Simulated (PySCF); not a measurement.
H6BP, charge +1, doublet, geometry from GFN2-xTB (a state made from the parent by changing its charge; the spin is typed, not shown lowest); PBE0/cc-pVDZ (PySCF).

PySCF was given this input:
```python
from pyscf import gto, scf, dft

mol = gto.Mole()
mol.atom = '''
    B     0.452468    1.031752    0.709243
    H     1.556634    1.120764    1.166773
    H     0.547867    1.946340   -0.053854
    H    -0.125136    0.998201    1.754775
    P    -0.199921   -0.436466   -0.303201
    H     0.470160   -0.696380   -1.479839
    H    -1.504052   -0.327519   -0.731364
    H    -0.208990   -1.653179    0.345310
'''
mol.basis = 'cc-pvdz'
mol.charge = 1
mol.spin = 1
mol.verbose = 4
mol.build()

mf = dft.UKS(mol)
mf.xc = 'pbe0'
mf.grids.atom_grid = (30, 110)
mf.kernel()
```

Question: What does PySCF print? Leave out banner, timings and long lists.

Answer: 
```
PySCF version 2.14.0

[INPUT] verbose = 4
[INPUT] num. atoms = 8
[INPUT] num. electrons = 25
[INPUT] charge = 1
[INPUT] spin (= nelec alpha-beta = 2S) = 1
[INPUT] symmetry False subgroup None
[INPUT] Mole.unit = angstrom
[INPUT] Symbol           X                Y                Z      unit          X                Y                Z       unit  Magmom
[INPUT]  1 B      0.452468000000   1.031752000000   0.709243000000 AA    0.855040600130   1.949728708472   1.340275025765 Bohr   0.0
[INPUT]  2 H      1.556634000000   1.120764000000   1.166773000000 AA    2.941611936186   2.117937010272   2.204881419537 Bohr   0.0
[INPUT]  3 H      0.547867000000   1.946340000000  -0.053854000000 AA    1.035318582687   3.678049545286  -0.101769310712 Bohr   0.0
[INPUT]  4 H     -0.125136000000   0.998201000000   1.754775000000 AA   -0.236472768324   1.886326507267   3.316044160234 Bohr   0.0
[INPUT]  5 P     -0.199921000000  -0.436466000000  -0.303201000000 AA   -0.377795936549  -0.824801202684  -0.572966850694 Bohr   0.0
[INPUT]  6 H      0.470160000000  -0.696380000000  -1.479839000000 AA    0.888473634726  -1.315967478625  -2.796490418450 Bohr   0.0
[INPUT]  7 H     -1.504052000000  -0.327519000000  -0.731364000000 AA   -2.842246357104  -0.618921210591  -1.382077657366 Bohr   0.0
[INPUT]  8 H     -0.208990000000  -1.653179000000   0.345310000000 AA   -0.394933862773  -3.124055544882   0.652541328074 Bohr   0.0

nuclear repulsion = 59.8538015342896
number of shells = 28
number of NR pGTOs = 109
number of NR cGTOs = 62
basis = cc-pvdz
ecp = {}

******** <class 'pyscf.dft.uks.UKS'> ********
method = UKS
initial guess = minao
damping factor = 0
level_shift factor = 0
DIIS = <class 'pyscf.scf.diis.CDIIS'>
diis_start_cycle = 1
diis_space = 8
diis_damp = 0
SCF conv_tol = 1e-09
SCF conv_tol_grad = None
SCF max_cycles = 50
direct_scf = True
direct_scf_tol = 1e-13
number electrons alpha = 13  beta = 12
XC library pyscf.dft.libxc version 7.1.2
    S. Lehtola, C. Steigemann, M. J. T. Oliveira, and M. A. L. Marques,  SoftwareX 7, 1–5 (2018)
XC functionals = pbe0
    C. Adamo and V. Barone,  J. Chem. Phys. 110, 6158 (1999)
    M. Ernzerhof and G. E. Scuseria,  J. Chem. Phys. 110, 5029 (1999)
radial grids:
    Treutler-Ahlrichs [JCP 102, 346 (1995); DOI:10.1063/1.469408] (M4) radial grids

becke partition: Becke, JCP 88, 2547 (1988); DOI:10.1063/1.454033
pruning grids: <function nwchem_prune>
grids dens level: 3
symmetrized grids: False
atomic radii adjust function: <function treutler_atomic_radii_adjust>
User specified grid scheme (30, 110)
small_rho_cutoff = 0
Set gradient conv threshold to 3.16228e-05
tot grids = 19744
init E= -369.549186800166

cycle= 1 E= -369.217854086334  delta_E= 0.331  |g|= 0.139  |ddm|= 1.54
cycle= 2 E= -369.228399297812  delta_E= -0.0105  |g|= 0.105  |ddm|= 0.275
cycle= 3 E= -369.236320436096  delta_E= -0.00792  |g|= 0.0116  |ddm|= 0.116
cycle= 4 E= -369.236535603316  delta_E= -0.000215  |g|= 0.00424  |ddm|= 0.0217
cycle= 5 E= -369.236566663554  delta_E= -3.11e-05  |g|= 0.00175  |ddm|= 0.0086
cycle= 6 E= -369.23657467592  delta_E= -8.01e-06  |g|= 0.000932  |ddm|= 0.00474
cycle= 7 E= -369.23657658587  delta_E= -1.91e-06  |g|= 0.000319  |ddm|= 0.00248
cycle= 8 E= -369.236576846804  delta_E= -2.61e-07  |g|= 6.28e-05  |ddm|= 0.00108
cycle= 9 E= -369.236576855949  delta_E= -9.14e-09  |g|= 3.3e-05  |ddm|= 0.000163
cycle= 10 E= -369.236576857312  delta_E= -1.36e-09  |g|= 8.37e-06  |ddm|= 6.56e-05
cycle= 11 E= -369.236576857421  delta_E= -1.09e-10  |g|= 3.23e-06  |ddm|= 1.98e-05
Extra cycle  E= -369.23657685743  delta_E= -8.41e-12  |g|= 2.19e-06  |ddm|= 6.41e-06
converged SCF energy = -369.23657685743  <S^2> = 0.7552651  2S+1 = 2.0052582
```
